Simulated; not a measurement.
Np+, configuration [Rn] 5f4 6d1 7s1.

Calculated with a radial shooting solver on a logarithmic mesh with Libxc functionals: Dirac Kohn-Sham, PBE, spin-unpolarised, spherical densities, finite nucleus; open shells fill j = l - 1/2 first; Fermi nuclear charge, rms radius 5.7436 fm.

Energy parts (hartree):
| part | energy |
|---|---|
| total | -28859.8429 |
| kinetic | 35497.0245 |
| electron-nucleus | -74596.9514 |
| Hartree | 10728.0324 |
| exchange-correlation | -487.9484 |

Orbitals (lengths in bohr, moments of r in powers of bohr; r(max) is where P^2 peaks):
| orbital | occ. | eigenvalue (hartree) | r(max) | <r^2> | small-component weight |
|---|---|---|---|---|---|
| 1s1/2 | 2 | -4363.638 | 0.007972 | 0.0002542 | 1.30e-01 |
| 2s1/2 | 2 | -818.5713 | 0.04778 | 0.003737 | 3.08e-02 |
| 2p1/2 | 2 | -790.4937 | 0.03397 | 0.002565 | 3.10e-02 |
| 2p3/2 | 4 | -642.0777 | 0.04303 | 0.003729 | 2.61e-02 |
| 3s1/2 | 2 | -207.5529 | 0.1349 | 0.02417 | 1.06e-02 |
| 3p1/2 | 2 | -194.5812 | 0.1247 | 0.02167 | 1.06e-02 |
| 3p3/2 | 4 | -160.2895 | 0.1427 | 0.02778 | 9.13e-03 |
| 3d3/2 | 4 | -139.4991 | 0.1097 | 0.02081 | 9.02e-03 |
| 3d5/2 | 6 | -132.5806 | 0.1144 | 0.02244 | 8.66e-03 |
| 4s1/2 | 2 | -53.40443 | 0.3001 | 0.1119 | 3.86e-03 |
| 4p1/2 | 2 | -47.50097 | 0.2958 | 0.1113 | 3.76e-03 |
| 4p3/2 | 4 | -38.51222 | 0.3305 | 0.1386 | 3.21e-03 |
| 4d3/2 | 4 | -29.04753 | 0.3181 | 0.1377 | 3.00e-03 |
| 4d5/2 | 6 | -27.39911 | 0.3281 | 0.1463 | 2.86e-03 |
| 4f5/2 | 6 | -14.95583 | 0.2784 | 0.1392 | 2.52e-03 |
| 4f7/2 | 8 | -14.52223 | 0.2827 | 0.1434 | 2.47e-03 |
| 5s1/2 | 2 | -12.10323 | 0.6220 | 0.4781 | 1.25e-03 |
| 5p1/2 | 2 | -9.78680 | 0.6391 | 0.5181 | 1.16e-03 |
| 5p3/2 | 4 | -7.63288 | 0.7110 | 0.6453 | 9.66e-04 |
| 5d3/2 | 4 | -4.22412 | 0.7665 | 0.8147 | 7.71e-04 |
| 5d5/2 | 6 | -3.90359 | 0.7900 | 0.8695 | 7.28e-04 |
| 6s1/2 | 2 | -2.03569 | 1.322 | 2.324 | 3.05e-04 |
| 6p1/2 | 2 | -1.36307 | 1.441 | 2.920 | 2.43e-04 |
| 6p3/2 | 4 | -1.01262 | 1.637 | 3.862 | 1.84e-04 |
| 5f5/2 | 4 | -0.38392 | 1.012 | 2.400 | 3.25e-04 |
| 5f7/2 | 0 | -0.34869 | 1.032 | 2.578 | 3.09e-04 |
| 7s1/2 | 1 | -0.34375 | 3.288 | 15.52 | 4.49e-05 |
| 6d3/2 | 1 | -0.29923 | 2.251 | 9.500 | 7.48e-05 |
| 6d5/2 | 0 | -0.27691 | 2.363 | 10.53 | 6.70e-05 |

The highest occupied level is 6d3/2 at -8.142 eV. The configuration is held as typed, so some empty levels lie below it. For comparison, the ionisation energy in NIST's Atomic Spectra Database is 11.5 eV (semi-empirical). In exact Kohn-Sham theory the highest level is minus the ionisation energy, but local and semilocal functionals leave it too shallow, through self-interaction and a potential that decays too fast; potentials with the right tail come closer. Summed over all electrons, <r^2> = 78.47 bohr^2, which gives a Langevin (diamagnetic) susceptibility term of -62.1 x 10^-6 cm^3/mol. The electron density at the nucleus is 6.755e+06 e/bohr^3.

Beside tabulated values, note that spin-unpolarised runs miss the spin-polarisation part of the exchange energy of open shells.

Timing: the calculation behind this took 0.24 s of wall time on one thread (processor not recorded).
